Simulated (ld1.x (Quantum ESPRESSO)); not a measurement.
Pseudopotential generation for thorium: TM, PBE, scalar-relativistic.

Th, norm-conserving Troullier–Martins (Kleinman–Bylander form), made with ld1.x (Quantum ESPRESSO) 7.5 (PBE, scalar-relativistic). Core [Xe] 4f14 5d10, reference 5f0 6s2 6p6 6d2 7s2 7p0. Waves: 6s (bound): rc 0.75 bohr; 6p (bound): rc 2.35 bohr; 6d (bound): rc 3.55 bohr; 5f (bound, empty): rc 1.80 bohr. Local part: all-electron potential smoothed inside 2.25 bohr (lloc = -2). Core correction: none.

Occupied shells without a wave of their own: 7s. They enter only through the test configuration that unscreens the potential.

Question: Does the generator finish with these settings?

Answer: No. ld1.x (Quantum ESPRESSO) 7.5 stopped with "run_pseudo: Errors in PS-KS equation": the pseudo-atom solver did not find the valence states with the expected number of nodes, which is the usual sign of a ghost state. The 6s radius of 0.75 bohr lies inside the outermost node of the all-electron wave at 0.81 bohr. Before that it printed "Warning: n=1, l=0 expected 0 nodes, found 1".

Timing: the run behind this lasted 0.9 s of wall time on one thread (processor not recorded).
